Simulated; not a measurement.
One reagent, a row of partners

Four-centre ligand exchange: NH₃ meets different compounds of Si. Each row is one chosen step, not always the lowest open to these reactants.

Gas-phase electronic energies, without zero-point energy, by CCSD(T) at an estimated basis limit (MP2 extrapolated from triple and quadruple zeta, plus CCSD(T) − MP2 in triple zeta); the program, def2-TZVPP and QZVPP, frozen cores, on PBE0-D4/def2-TZVP structures. Extrapolation: Hartree–Fock as exp(−7.88 √X), correlation as X^−2.97. All energies, in eV, count from the separated reactants, without counterpoise correction; the start and end structures are the complexes reached by relaxing down from the saddle, and deeper ones may exist. Brackets give SMILES, or, where every atom is bracketed, only which atoms are joined. Steps whose reference was doubtful or whose search ended elsewhere are left out.

| reactants | products | broken | formed | start structure | saddle | end structure | saddle by PBE0-D4/TZ |
| --- | --- | --- | --- | --- | --- | --- | --- |
| C₃H₁₅NSi₃ (C[Si](C)(C)N([SiH3])[SiH3]) + NH₃ | C₂H₁₄N₂Si₃ (C[Si](C)(N)N([SiH3])[SiH3]) + CH₄ | C–Si, H–N | C–H, N–Si | -0.143 | 2.295 | -0.772 | 2.088 |
| CH₆OSi ([CH3][SiH2][OH]) + NH₃ | CH₇NSi ([CH3][SiH2][NH2]) + H₂O | H–N, O–Si | H–O, N–Si | -0.095 | 1.447 | 0.183 | 1.247 |
| SiHCl₃O ([OH][Si]([Cl])([Cl])[Cl]) + NH₃ | SiNH₂Cl₃ ([NH2][Si]([Cl])([Cl])[Cl]) + H₂O | H–N, O–Si | H–O, N–Si | -0.389 | 1.256 | 0.202 | 1.059 |
| SiH₂OF₂ ([OH][SiH]([F])[F]) + NH₃ | SiNH₃F₂ ([NH2][SiH]([F])[F]) + H₂O | H–N, O–Si | H–O, N–Si | -0.318 | 1.219 | 0.311 | 0.992 |
| Si₄H₉ClO₃ ([SiH3][O][Si]([Cl])([O][SiH3])[O][SiH3]) + NH₃ | Si₃NH₈ClO₂ ([NH2][Si]([Cl])([O][SiH3])[O][SiH3]) + SiH₄O ([OH][SiH3]) | H–N, O–Si | H–O, N–Si | -0.144 | ? | 0.325 | 1.055 |
| CH₁₂O₃Si₄ ([CH3][Si]([O][SiH3])([O][SiH3])[O][SiH3]) + NH₃ | CH₁₁NO₂Si₃ ([CH3][Si]([NH2])([O][SiH3])[O][SiH3]) + SiH₄O ([OH][SiH3]) | H–N, O–Si | H–O, N–Si | -0.194 | 1.462 | 0.399 | 1.289 |

Question: Fit a straight line of the saddle against the PBE0-D4 saddle to the 5 complete rows, and use it to predict the missing value.

Answer: Means: x̄ = 1.335, ȳ = 1.536. Σ(x − x̄)(y − ȳ) = 0.7688 and Σ(x − x̄)² = 0.7707, so the slope is 0.998 (correlation 1.00). For x = 1.055: y = 1.536 + 0.998 × (1.055 − (1.335)) = 1.257 eV. The calculation gives 1.281 eV, so the line misses by 0.024 eV.

Above its own start structure that saddle lies 1.426 eV.

Question: How do the PBE0-D4 saddles lie against the coupled-cluster estimate?

Answer: All lower, by 0.173 to 0.227 eV.

T1 diagnostic: at most 0.013.

For scale, one of the runs: CCSD(T)/def2-TZVPP, 533 basis functions, launched by `dft run in.yaml --threads 4 --pin off --events-out ev --progress --plain --max-ram 66560MiB --backend cuda --devices 0, --max-vram 37GiB`. Hardware: 4 CPU threads of an AMD EPYC 7R13 and a share of one NVIDIA H100, shared host. Wall time 3 min; peak host memory 2.8 GiB.
